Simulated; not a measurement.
Isoelectronic series with 2 electrons, all held in the configuration [He], which need not be the ground one along the series. All-electron calculation, scalar-relativistic Kohn-Sham, r2SCAN, spin-polarised, spherical densities, finite nucleus; meta-GGA in the generalised Kohn-Sham scheme; Fermi nuclear charge, rms radius of each element as measured or else 0.836 A^(1/3) + 0.57 fm. Program: a radial shooting solver on a logarithmic mesh with Libxc functionals. Total energies (hartree) and mean radii <r> (bohr):

| ion | E (hartree) | 1s |
|---|---|---|
| Cf96+ | -11203.2853 | 0.01234 |
| Es97+ | -11482.4870 | 0.01214 |
| Md99+ | -12057.8831 | 0.01175 |
| No100+ | -12354.6188 | 0.01156 |
| Lr101+ | -12657.1482 | 0.01137 |
| Rf102+ | -12966.4324 | 0.01118 |
| Db103+ | -13282.3008 | 0.01100 |
| Sg104+ | -13604.9635 | 0.01082 |

Estimate the row of Fm98+.

Answer. E (hartree) -11767.1664; 1s 0.01194.

Cost: 9 timed runs behind this took 0.03 s of wall time each, on one thread (processor not recorded).
